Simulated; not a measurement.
Total energies of HAT-CN (C₁₈N₁₂) from the program at PBE0-D4/def2-TZVP, gas phase (1 Eh = 27.2114 eV = 2625.5 kJ/mol). The reference geometry is relaxed at r2SCAN-D4/def2-SVP.

```tsv
state	geometry	energy (Eh)
charge 0 singlet	reference	-1341.76393
charge 1 doublet	reference	-1341.38073
charge -1 doublet	reference	-1341.89933
free N atom (quartet)	–	-54.54382
free C atom (triplet)	–	-37.80537
```

Single mean-field runs in def2-TZVP are fitted with def2-universal-jkfit.

(1) Work out the vertical ionisation energy to the doublet.

(2) Work out the vertical electron affinity, to the doublet.

(3) Give the fundamental gap IE − EA, the Mulliken electronegativity (IE + EA)/2 and the hardness (IE − EA)/2.

(4) What is the binding energy per atom against free atoms?

(1) E(charge 1 doublet) − E(charge 0 singlet) = -1341.38073 − (-1341.76393) = 0.38320 Eh = 10.43 eV. For comparison, −ε of the highest occupied level is 9.26 eV at this level, 1.17 eV less.

(2) E(charge 0 singlet) − E(charge -1 doublet) = -1341.76393 − (-1341.89933) = 0.13540 Eh = 3.68 eV. The basis lacks diffuse functions, which makes affinities too small.

(3) From the values in Eh: IE − EA = 0.38320 − 0.13540 = 0.24780 Eh = 6.74 eV; (IE + EA)/2 = 7.06 eV; (IE − EA)/2 = 3.37 eV. The HOMO–LUMO gap of the same run is 4.46 eV, 2.28 eV smaller than the fundamental gap.

(4) Atoms: 12 × (-54.54382) + 18 × (-37.80537) = -1335.02250 Eh. Binding: -1335.02250 − (-1341.76393) = 6.74143 Eh = 183.44 eV, or 6.11 eV for each of 30 atoms (no zero-point energy, no counterpoise term).

Run times: 3 timed runs behind this (PBE0-D4/def2-TZVP single point; inputs of 30 atoms) needed 4.9 to 52 s of wall time each, on one NVIDIA H100 GPU, with 4 threads of AMD EPYC 7R13. Launch command: `dft run in.yaml --threads 4 --pin off --events-out ev --progress --plain --max-ram 46080MiB --backend cuda --devices 0, --max-vram 37GiB`. The hosts and some GPUs were shared with other jobs. The program was a development build.
